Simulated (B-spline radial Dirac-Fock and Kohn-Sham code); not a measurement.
## Electron momentum distribution of No³⁷⁺: Compton profiles

System: the No³⁷⁺ ion, configuration 1s2 2s2 2p6 3s2 3p6 3d10 4s2 4p6 4d10 4f14 5s2 5p3.

The computed values come from an atomic code on a B-spline grid: the impulse approximation on configuration-average Dirac-Fock orbitals. pz is in atomic units of momentum; subshell profiles are per electron, for a selection of subshells; open shells are spread over both j values by their weights.

```csv
pz,J total,J 2s1/2,J 3d3/2,J 5p1/2,J 5p3/2
0,2.914,0.0227,0.0212,0.107,0.117
0.4,2.904,0.0227,0.0212,0.107,0.117
0.5,2.898,0.0227,0.0212,0.107,0.117
0.6,2.891,0.0227,0.0212,0.107,0.116
0.8,2.873,0.0226,0.0212,0.107,0.116
1,2.851,0.0226,0.0212,0.107,0.115
1.2,2.824,0.0226,0.0212,0.106,0.114
1.4,2.792,0.0226,0.0212,0.105,0.113
1.6,2.757,0.0225,0.0212,0.103,0.110
1.8,2.719,0.0225,0.0212,0.101,0.107
2,2.678,0.0225,0.0212,0.0982,0.103
2.5,2.566,0.0224,0.0212,0.0886,0.0897
3,2.450,0.0222,0.0212,0.0757,0.0731
4,2.231,0.0219,0.0212,0.0468,0.0403
5,2.045,0.0215,0.0212,0.0248,0.0205
7,1.701,0.0204,0.0211,0.0120,0.0142
10,1.167,0.0183,0.0204,0.00899,0.00723
15,0.6171,0.0140,0.0172,0.00156,0.00173
20,0.3606,0.00986,0.0123,0.00129,0.00126
30,0.1490,0.00389,0.00454,0.000286,0.000167
40,0.07378,0.00135,0.00142,8.06e-05,0.000122
60,0.02494,0.000526,0.000152,6.19e-05,5.56e-05
100,0.006307,0.000395,4.76e-06,1.30e-05,5.24e-06
```

J(0) = 2.914. The 5s1/2 subshell gives the largest part, 11 %.

Mean momentum ⟨p⟩ by subshell (a.u.): 1s1/2 138, 2s1/2 48.9, 2p1/2 62.8, 2p3/2 46.7, 3s1/2 23.7, 3p1/2 28.2, 3p3/2 23.4, 3d3/2 28.0, 3d5/2 26.7, 4s1/2 12.9, 4p1/2 14.5, 4p3/2 12.7, 4d3/2 14.3, 4d5/2 13.8, 4f5/2 15.4, 4f7/2 15.2, 5s1/2 7.65, 5p1/2 8.34, 5p3/2 7.60.
